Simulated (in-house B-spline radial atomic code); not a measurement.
Radial electron density of Db⁷⁸⁺, [Ar] 3d9. Level of theory: scalar-relativistic (X2C) r2SCAN, spin-polarised, spherical fractional occupations, Fermi nucleus of rms radius 5.95995 fm; calculated with a B-spline radial code for spherical atoms.

One-electron X2C: radii and densities carry no picture-change correction, so inner-shell <1/r> comes out high (for 1s by about 2 % at Z = 33, 5 % at 54, 10 % at 75, 30 % at 118) and <r> low.

Columns: r (bohr), 4πr²n(r) (electrons per bohr), bar.

```
 0.00019    15.22 ###
0.000224    18.37 ####
0.000265    22.09 #####
0.000312    26.26 ######
0.000367    31.03 #######
0.000433     36.6 ########
 0.00051     42.9 #########
0.000601    50.08 ###########
0.000708    58.18 #############
0.000835    67.31 ##############
0.000984    77.38 #################
 0.00116    88.43 ###################
 0.00137    100.5 ######################
 0.00161    112.8 ########################
  0.0019    125.8 ###########################
 0.00224    138.7 ##############################
 0.00263    150.6 ################################
  0.0031    161.4 ###################################
 0.00366    170.2 #####################################
 0.00431    175.7 ######################################
 0.00508    177.5 ######################################
 0.00599    174.9 ######################################
 0.00705    168.3 ####################################
 0.00831    158.4 ##################################
  0.0098    147.1 ################################
  0.0115    137.7 ##############################
  0.0136    132.8 #############################
   0.016    136.1 #############################
  0.0189    148.7 ################################
  0.0223    168.6 ####################################
  0.0262    189.4 #########################################
  0.0309      204 ############################################
  0.0364    204.5 ############################################
  0.0429    189.2 #########################################
  0.0506      165 ####################################
  0.0596    145.9 ###############################
  0.0703    143.1 ###############################
  0.0828    155.7 ##################################
  0.0976      168 ####################################
   0.115    160.5 ###################################
   0.135    127.9 ############################
    0.16    79.09 #################
   0.188    38.48 ########
   0.222    13.44 ###
   0.261    3.414 #
   0.308   0.5581 
   0.363  0.05764 
   0.428 0.003405
```

On this grid the curve has 3 maxima, near 0.00508, 0.0364, 0.0976 bohr.

The 3p down radial function P(r) = rR(r), positive near the nucleus:

```tsv
r (bohr)	P
0.00019	0.007365
0.000265	0.01137
0.000367	0.01712
0.00051	0.02583
0.000708	0.03905
0.000984	0.05951
0.00137	0.09151
0.0019	0.1407
0.00263	0.2163
0.00366	0.3341
0.00508	0.5091
0.00705	0.7604
0.0098	1.099
0.0136	1.498
0.0189	1.864
0.0262	1.982
0.0364	1.537
0.0506	0.2881
0.0703	-1.522
0.0976	-2.933
0.135	-2.927
0.188	-1.666
0.261	-0.4906
0.363	-0.05972
```

Run time: the run behind this took 0.23 s (wall time) on one thread (processor not recorded).
